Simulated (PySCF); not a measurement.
**$^{29}$Si chemical shifts**

Calculated, not measured (PySCF 2.14): shieldings: GIAO PBE0/pcSseg-1, geometry: GFN2-xTB. One conformer, isolated molecule, no relativistic terms, equivalent nuclei averaged.

Shieldings were converted by a linear fit to measured shifts: $^{29}$Si: δ = 279.94 − 0.822σ (rms 8.9 ppm, 72 shifts, 25.8 ppm with the 6 outliers that the fit left out vs TMS, solution or neat liquid). Occasional misses reach two or three times the rms, and more in compound classes unlike the fitted ones.

**Question.** Give the $^{29}$Si shifts of `O[SiH](O)[SiH]1CC1`, `C[C@@]1(C#N)C[C@H]1[SiH2]P`, `C[C@@H](F)[C@@H](F)[SiH2]N(C)C`, `CS[SiH2]C1=C[C@@H](F)[C@@H]1F`, `N#C[C@@H]1CC[C@H]1[SiH2]P`.

**Answer.** 
| compound | environment | δ (ppm) |
| --- | --- | --- |
| [OH:1][SiH:2]([OH:3])[SiH:4]1[CH2:5][CH2:6]1 | Si2: silicon bonded to 2 O, Si, H | -8.9 |
| [OH:1][SiH:2]([OH:3])[SiH:4]1[CH2:5][CH2:6]1 | Si4: silicon bonded to 2 C, Si, H, in a 3-membered ring | -159.9 |
| C[C@@]1(C#N)C[C@H]1[SiH2]P | silicon bonded to C, P, 2 H | -40.8 |
| C[C@@H](F)[C@@H](F)[SiH2]N(C)C | silicon bonded to C, N, 2 H | -34.1 |
| CS[SiH2]C1=C[C@@H](F)[C@@H]1F | silicon bonded to C, S, 2 H | -40.2 |
| N#C[C@@H]1CC[C@H]1[SiH2]P | silicon bonded to C, P, 2 H | -39.1 |

**Question.** Order these by $^{29}$Si shift, lowest first.
A. C=C[C@@H](C#N)[Si@@H](C)P
B. C[C@@]1(C#N)C[C@@H]1[SiH2]P
C. [SiH3]C1([SiH3])CCSC1
D. C[SiH2]S[C@H](C)C(F)F

**Answer.** C (-58.8 ppm, silicon bonded to C, 3 H), B (-38.2 ppm, silicon bonded to C, P, 2 H), D (-26.2 ppm, silicon bonded to C, S, 2 H), A (-13.4 ppm, silicon bonded to 2 C, P, H).

Timing: 9 timed runs behind this (PBE0/pcSseg-1 NMR shielding; inputs of 14 to 22 atoms) needed 33 s to 2.4 min of wall time each (median 71 s), on one thread of various Arm Neoverse and Intel Xeon processors. The hosts were shared with other jobs.
